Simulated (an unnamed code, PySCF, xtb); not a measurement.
Energy difference R1 + R2 → P1, each structure at its B3LYP-D3(BJ)/def2-TZVP stationary point, reached from a drawn start (curvature not checked).
P1, ClH9O4 (SMILES O.O.O.[Cl-].[OH3+]) (charge 0, multiplicity 1, Z-matrix in Å and degrees):
```
O
H 1 1.0278
H 1 1.0311 2 104.61
H 1 1.0363 2 103.52 3 -108.77
O 4 1.5165 1 164.55 2 62.50
H 5 0.9631 4 120.31 1 -124.06
H 5 0.9956 6 106.89 4 -112.89
O 3 1.5269 1 164.09 2 -66.48
H 8 0.9623 3 124.39 1 133.51
H 8 0.9963 9 107.55 3 116.16
O 2 1.5378 1 163.32 3 72.29
H 11 0.9623 2 124.47 1 -140.14
H 11 0.9980 12 107.51 2 -115.40
Cl 13 2.0555 11 159.59 12 135.34
```
R1, ClH7O3 (SMILES Cl.O.O.O) (charge 0, multiplicity 1):
```xyz
11

Cl     2.516     0.113     0.091
H      1.481     1.012     0.073
O      0.248     1.915     0.065
H     -0.540     1.309     0.095
H      0.174     2.434    -0.743
O     -1.680     0.071     0.104
H     -1.146    -0.756     0.059
H     -2.248    -0.011     0.876
O      0.087    -1.998     0.025
H      0.935    -1.524     0.104
H      0.173    -2.565    -0.749
```
R2: H2O (SMILES O), charge 0, multiplicity 1.

P less R. No zero-point or thermal terms. One arrangement of each flexible species, with no search for the lowest. No counterpoise correction.

Correlated levels freeze the cores.

Run with the unnamed code with Gaussian orbitals; PySCF for the D3/D4 terms; xtb for the GFN methods. Each number belongs to the level named beside it.

| level | reaction energy (kcal/mol) |
|---|---|
| GFN2-xTB | -8.19 |
| HF/aug-cc-pV(Q+d)Z | -2.44 |
| PBE-D4/def2-TZVPPD | -14.79 |
| BLYP/def2-TZVPPD | -8.57 |
| BLYP-D4/def2-TZVPPD | -12.12 |
| revPBE-D3(BJ)/def2-TZVPPD | -11.71 |
| r2SCAN-D3(BJ)/def2-TZVPPD | -15.29 |
| B97M-V/def2-TZVPPD | -10.72 |
| CCSD(T)/aug-cc-pV(D+d)Z | … |

Question: Some entries are withheld; supply them.

Answer: 
- CCSD(T)/aug-cc-pV(D+d)Z, reaction energy (kcal/mol): -9.94
